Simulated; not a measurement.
Values are calculated unless marked as measured or tabulated.
Np+, configuration [Hg] 5f5 6p5 7s2 (not the ground configuration).

Code: a radial shooting solver on a logarithmic mesh with Libxc functionals. Model: scalar-relativistic Kohn-Sham, PBE, spin-polarised, spherical densities, finite nucleus; open shells are filled with parallel spins first (spin-orbit coupling, left out, can overturn this in heavy ions); Fermi nuclear charge, rms radius 5.7436 fm.

Energy parts (eV):
part                       energy
total                  -782260.48
kinetic                 922863.76
electron-nucleus      -1982206.93
Hartree                 290171.36
exchange-correlation    -13088.67

Orbitals (lengths in bohr, moments of r in powers of bohr; r(max) is where P^2 peaks):
| orbital | occ. | eigenvalue (eV) | r(max) |
|---|---|---|---|
| 1s up | 1 | -119030.5 | 0.007972 |
| 1s down | 1 | -119030.5 | 0.007972 |
| 2s up | 1 | -22356.20 | 0.04752 |
| 2s down | 1 | -22356.18 | 0.04752 |
| 2p up | 3 | -18518.32 | 0.04071 |
| 2p down | 3 | -18518.28 | 0.04071 |
| 3s up | 1 | -5669.999 | 0.1346 |
| 3s down | 1 | -5669.525 | 0.1346 |
| 3p up | 3 | -4606.793 | 0.1375 |
| 3p down | 3 | -4606.297 | 0.1375 |
| 3d up | 5 | -3696.261 | 0.1125 |
| 3d down | 5 | -3695.873 | 0.1125 |
| 4s up | 1 | -1459.031 | 0.2994 |
| 4s down | 1 | -1458.698 | 0.2995 |
| 4p up | 3 | -1111.634 | 0.3205 |
| 4p down | 3 | -1111.351 | 0.3205 |
| 4d up | 5 | -766.2059 | 0.3234 |
| 4d down | 5 | -765.8962 | 0.3235 |
| 4f up | 7 | -402.0506 | 0.2804 |
| 4f down | 7 | -401.5749 | 0.2805 |
| 5s up | 1 | -331.2009 | 0.6211 |
| 5s down | 1 | -329.6197 | 0.6204 |
| 5p up | 3 | -223.5299 | 0.6908 |
| 5p down | 3 | -221.4364 | 0.6896 |
| 5d up | 5 | -111.3500 | 0.7807 |
| 5d down | 5 | -108.6447 | 0.7781 |
| 5f up | 5 | -11.9538 | 1.031 |
| 5f down | 0 | -8.7946 | 1.024 |
| 6s up | 1 | -57.9890 | 1.322 |
| 6s down | 1 | -54.4588 | 1.322 |
| 6p up | 3 | -32.1427 | 1.579 |
| 6p down | 2 | -29.1549 | 1.590 |
| 7s up | 1 | -10.3195 | 3.210 |
| 7s down | 1 | -9.7051 | 3.326 |

The highest occupied level is 7s down at -9.705 eV. Spin moment in Bohr magnetons: 6. The spin density at the nucleus is -4.35 e/bohr^3 (1s -1.44, 2s -0.75, 3s -10.38, 4s 11.04, 5s -46.65, 6s 19.89, 7s 23.93). Summed over all electrons, <r^2> = 82.52 bohr^2, which gives a Langevin (diamagnetic) susceptibility term of -65.4 x 10^-6 cm^3/mol.

Cost: the run behind this needed 0.46 s of wall time on one thread (processor not recorded).
